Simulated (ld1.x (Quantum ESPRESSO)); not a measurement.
Scattering properties, TM potential for Au (Z = 79)

Au (Z = 79), norm-conserving Troullier–Martins (Kleinman–Bylander form), made with ld1.x (Quantum ESPRESSO) 7.5 (BLYP, scalar-relativistic). Core [Xe] 4f14, reference 5d10 6s0 6p0 (charge +1). Waves: 6s (bound, empty): rc 2.15 bohr; 6p (bound, empty): rc 2.90 bohr; 5d (bound): rc 2.40 bohr. Local part: all-electron potential smoothed inside 2.55 bohr (lloc = -2). Core correction: none.

The phase is arctan(r·u′/u) with u = r·R(r), unwrapped; energies in Ry, scanned from -3 to 5 Ry. A pole is an energy at which the radial function vanishes at the test radius. The pseudo phase is shifted by a multiple of π to meet the all-electron one at the reference energy, and phase errors are pseudo minus all-electron; the curves can meet again beyond the range given. Levels narrower than the energy grid can be missing from the lists of poles.

```json
{"channel": "s", "radius (bohr)": "3.16", "reference energy (Ry)": "-0.98", "poles, all-electron": "-0.21", "poles, pseudo": "-0.22, 3.26", "unbroken range about the reference energy with phases within 0.05 rad": "below 1.2", "phase error 1 Ry above the reference energy (rad)": "-0.004"}
{"channel": "p", "radius (bohr)": "3.16", "reference energy (Ry)": "-0.51", "poles, all-electron": "0.99", "poles, pseudo": "0.87, 3.99", "unbroken range about the reference energy with phases within 0.05 rad": "below 1.5", "phase error 1 Ry above the reference energy (rad)": "-0.013"}
{"channel": "d", "radius (bohr)": "3.16", "reference energy (Ry)": "-1.12", "poles, all-electron": "-1.01, 3.07", "poles, pseudo": "-1.00, 3.52", "unbroken range about the reference energy with phases within 0.05 rad": "below 0.3", "phase error 1 Ry above the reference energy (rad)": "+0.014"}
```

Phases in the p channel:

```json
{"E (Ry)": "-3.00", "all-electron": "1.353", "pseudo": "1.352"}
{"E (Ry)": "-2.52", "all-electron": "1.323", "pseudo": "1.321"}
{"E (Ry)": "-2.04", "all-electron": "1.277", "pseudo": "1.275"}
{"E (Ry)": "-1.56", "all-electron": "1.195", "pseudo": "1.192"}
{"E (Ry)": "-1.08", "all-electron": "1.001", "pseudo": "0.998"}
{"E (Ry)": "-0.60", "all-electron": "0.228", "pseudo": "0.227"}
{"E (Ry)": "-0.12", "all-electron": "-1.086", "pseudo": "-1.091"}
{"E (Ry)": "0.36", "all-electron": "-1.421", "pseudo": "-1.431"}
{"E (Ry)": "0.84", "all-electron": "-1.545", "pseudo": "-1.564"}
{"E (Ry)": "1.32", "all-electron": "-1.620", "pseudo": "-1.658"}
{"E (Ry)": "1.80", "all-electron": "-1.684", "pseudo": "-1.777"}
{"E (Ry)": "2.28", "all-electron": "-1.758", "pseudo": "-2.147"}
{"E (Ry)": "2.76", "all-electron": "-1.875", "pseudo": "-4.160"}
{"E (Ry)": "3.24", "all-electron": "-2.163", "pseudo": "-4.565"}
{"E (Ry)": "3.72", "all-electron": "-3.283", "pseudo": "-4.674"}
{"E (Ry)": "4.20", "all-electron": "-4.229", "pseudo": "-4.738"}
{"E (Ry)": "4.68", "all-electron": "-4.468", "pseudo": "-4.795"}
```

Timing: the run behind this needed 3.3 s of wall time on one thread (processor not recorded).
